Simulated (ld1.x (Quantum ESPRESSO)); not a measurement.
# Building the ultrasoft potential for strontium (Sr) (PBE, fully relativistic).

ld1.x (Quantum ESPRESSO) 7.5 input, shortened:

```
&input
   title='Sr', zed=38., rel=2, dft='PBE', iswitch=3,
   config='[Kr] 4d0 5s2 5p0', rel_dist='average'
 /
 &inputp
   pseudotype=3, tm=.true., lloc=-1, rcloc=2.85,
   nlcc=.false.
 /
6
5S  1  0   2.00   0.00  2.20  3.00  0.0
5S  1  0   0.00   1.30  2.20  3.00  0.0
4P  2  1   6.00   0.00  2.10  2.20  0.0
5P  3  1   0.00   0.00  2.10  2.20  0.0
4D  3  2   0.00   0.00  2.65  3.00  0.0
4D  3  2   0.00   1.25  2.65  3.00  0.0
 &test
   configts(1)='4p6 4d0 5s2 5p0'
 /
```

Open shells are filled in proportion to 2j + 1 (rel_dist='average').

All-electron outer shells of the reference configuration (PBE, scalar-relativistic, ld1.x):

```csv
shell,level (eV),outermost node (bohr),outermost maximum (bohr)
3d,-128.02,–,0.38
4s,-40.90,0.59,1.19
4p,-22.82,0.61,1.33
5s,-3.53,1.65,3.72
5p,-1.28,1.96,4.83
4d,-1.28,0.65,2.12
```

Question: Does the generator finish with these settings?

Answer: No. ld1.x (Quantum ESPRESSO) 7.5 stopped with "run_pseudo: Errors in PS-KS equation": the pseudo-atom solver did not find the valence states with the expected number of nodes, which is the usual sign of a ghost state. Before that it printed "Warning: n=1, l=0 expected 0 nodes, found 1".

Run time: the calculation behind this lasted 1.1 s of wall time on one thread (processor not recorded).
